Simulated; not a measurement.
`[CH3][SnH]([CH3])[NH2]` + H₂O → `[CH3][SnH]([CH3])[OH]` + NH₃  (formal hydrolysis of the Sn–N bond)

Calculated with an electronic-structure code (gas phase, PBE0-D4/def2-TZVP geometries, no zero-point term in ΔE). CCSD(T)/CBS is the MP2 limit (def2-TZVPP, def2-QZVPP) plus CCSD(T) − MP2 in def2-TZVPP, frozen cores. This one scheme is used for every species. Functionals use def2-TZVPP. Elements past krypton have def2 core potentials. For Sn outer-core shells are correlated without core-valence functions, which leaves a few kJ/mol of doubt a bond. Each species was taken in one conformer, which may not be the lowest.

`[CH3][SnH]([CH3])[NH2]`:

```xyz
13

C    -0.083    0.886    1.756
Sn    0.039    0.481   -0.338
C     1.322   -1.199   -0.712
N    -1.880    0.152   -0.942
H    -0.770    1.714    1.927
H    -0.453    0.006    2.283
H     0.898    1.147    2.156
H     0.554    1.845   -1.239
H     1.342   -1.428   -1.778
H     0.958   -2.074   -0.171
H     2.339   -0.982   -0.380
H    -2.268   -0.723   -0.614
H    -1.997    0.174   -1.947
```

H₂O:

```xyz
3

O     0.027    0.106   -0.373
H    -0.394   -0.680   -0.019
H     0.367    0.574    0.392
```

`[CH3][SnH]([CH3])[OH]`:

Cartesian coordinates in Å:
```
C -1.233 -0.075 -1.471
Sn -0.273 -0.330 0.410
C 1.163 1.192 0.845
O 0.716 -2.027 0.165
H -1.921 -0.902 -1.647
H -1.787 0.864 -1.499
H -0.480 -0.068 -2.259
H -1.370 -0.555 1.714
H 0.677 2.166 0.915
H 1.662 0.978 1.790
H 1.908 1.223 0.049
H 0.939 -2.465 0.988
```

NH₃:

Z-matrix (Å, degrees):
```
N
H 1 1.013
H 1 1.013 2 107.1
H 1 1.013 2 107.1 3 -114.5
```

Problem. Is it downhill or uphill in electronic energy at CCSD(T)/CBS, and by how much? (An estimate is asked.)

Solution. The calculation gave: Downhill: ΔE = -29.7 kJ/mol.

Problem. What do these levels give: PBE-D4, BLYP-D4, ωB97X-V, ωB97M-V, PBE-QIDH, revPBE, BLYP, MP2/def2-SVP, MP2/def2-TZVPP, CCSD/def2-TZVPP, MP2/def2-QZVPP, HF/CBS(def2)? (An estimate is asked.)

Solution. Computed: PBE-D4 -32.2, BLYP-D4 -35.7, ωB97X-V -34.0, ωB97M-V -32.2, PBE-QIDH -29.6, revPBE -35.1, BLYP -39.3, MP2/def2-SVP -32.5, MP2/def2-TZVPP -27.7, CCSD/def2-TZVPP -29.2, MP2/def2-QZVPP -28.5, HF/CBS(def2) -37.4 kJ/mol.

Largest T1 diagnostic among the species: 0.012.

Leaving LDA and LC-ωPBE aside and taking each functional with its dispersion term where it has one, the values, not all of them listed here, spread over 9.6 kJ/mol, from B97M-V to PBE-QIDH. LDA lies +4.5 kJ/mol from PBE without D4. From BLYP to BHLYP (50 % exact exchange), in def2-TZVPP and without D4, ΔE moves by +3.3 kJ/mol. In def2-TZVPP, CCSD(T) changes the Hartree–Fock value by +8.1 kJ/mol (the triples alone add +0.6 kJ/mol) and MP2 changes it by +9.0 kJ/mol.

Wall times of runs on species here (3 to 13 atoms): BLYP-D4/def2-TZVPP single point (4 runs), 0.2 to 2.3 s each on 2 to 4 threads; PBE0-D4/def2-TZVPP single point (4 runs), 0.2 to 3.4 s each on 2 to 4 threads; wB97X-V/def2-TZVPP single point (4 runs), 0.5 to 9 s each on 2 to 4 threads; B97M-V/def2-TZVPP single point (4 runs), 0.55 to 11 s each on 2 to 4 threads; MP2/def2-QZVPP single point (2 runs), 26 to 28 s each on 4 threads; CCSD(T)/def2-TZVPP single point (4 runs), 0.3 s to 5.3 min each on 2 to 4 threads. They ran on AMD EPYC 7R13 or Arm Neoverse V1 (where recorded). Some hosts were shared with other jobs. The program was a development build.
